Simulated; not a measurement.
Input:

Input:
```yaml
crystal:
  periodic: [false, false, false]
  atoms:
    - {symbol: C, position_ang: [-1.94061099, 0.06618465, 0.16280738]}
    - {symbol: C, position_ang: [-0.62160910, -0.19048436, -0.42344593]}
    - {symbol: O, position_ang: [-0.10581581, -0.62061179, -1.34929392]}
    - {symbol: O, position_ang: [0.52589623, 0.45781394, 0.69306681]}
    - {symbol: C, position_ang: [1.95413285, 0.15304180, 0.49379757]}
    - {symbol: H, position_ang: [-2.69327212, -0.24422316, -0.56097742]}
    - {symbol: H, position_ang: [-2.04311369, 1.12903427, 0.38740779]}
    - {symbol: H, position_ang: [-2.05625239, -0.50909661, 1.08408693]}
    - {symbol: H, position_ang: [2.11213893, 0.15037017, -0.57922365]}
    - {symbol: H, position_ang: [2.51390368, 0.95774325, 0.96147219]}
    - {symbol: H, position_ang: [2.18181966, -0.81658684, 0.92807905]}
    - {symbol: H, position_ang: [0.27265613, 0.46268908, 1.63001780]}
basis:
  gaussian:
    orbitals: def2-TZVPD
hamiltonian:
  xc: {name: wB97X-V}
total_charge: 1
output: {forces: true}
```

**Question.** What final total energy does it print?

**Answer.** -268.70419 Eh (wB97X-V/def2-TZVPD). The basis has 254 functions. The run takes roughly 24 core-seconds.

It need not be the lowest isomer of its formula.
